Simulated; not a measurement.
Reactions of `N[Si](N)(F)F`.

Gas-phase electronic energies from the program, PBE0-D4/def2-TZVP geometries. CBS: MP2 limit from def2 TZ/QZ plus the TZ coupled-cluster correction, frozen cores. This one scheme is used for every species, atoms too. Open shells (•) are unrestricted, without spin–orbit coupling. Spin–orbit coupling would lower the free atoms: a little for F. Bonds to Ge are less sure, by a few kJ/mol each and by 10 to 20 or more in all where they break to atoms, as the def2 sets lack core-valence functions. Scalar relativity is left out up to krypton. Each species was taken in one conformer, which may not be the lowest.

Order these by ΔE at CCSD(T)/CBS, lowest first. (Best estimate.)
A. `N[Si](N)(F)F` + CH₃OH → `CO[Si](N)(F)F` + NH₃
B. `N[Si](N)(F)F` + `[NH2][GeH2][B](O)O` → `[NH2][GeH2][Si](N)(F)F` + `NB(O)O`
C. `N[Si](N)(F)F` + `C=N` → `C=N[Si](N)(N)F` + H–F
D. `N[Si](N)(F)F` + H₂O → `N[Si](N)(O)F` + H–F
E. `N[Si](N)(F)F` → F• + `N[Si](N)F`•
F. `N[Si](N)(F)F` → F₂ + `N[Si]N`
G. `N[Si](N)(F)F` + `CF` → `N[Si](N)(F)CF` + H–F
H. `N[Si](N)(F)F` + `N[SiH2]S[SiH3]` → `N[SiH2]S[Si](N)(F)F` + `N[SiH3]`

A (-40.8 kJ/mol), B (-20.5 kJ/mol), H (+24.5 kJ/mol), D (+45.6 kJ/mol), C (+109.2 kJ/mol), G (+175.4 kJ/mol), E (+707.7 kJ/mol), F (+1000.7 kJ/mol).

Largest T1 diagnostic: 0.013, for `N[Si](N)F`•.

Wall-clock times of runs on species here: PBE0-D4/def2-TZVP vibrational analysis (16 runs), 0.8 s to 6.4 min each. They ran on 2 to 4 threads of various AMD EPYC and Arm Neoverse processors (where recorded). Some shared hosts; development build.
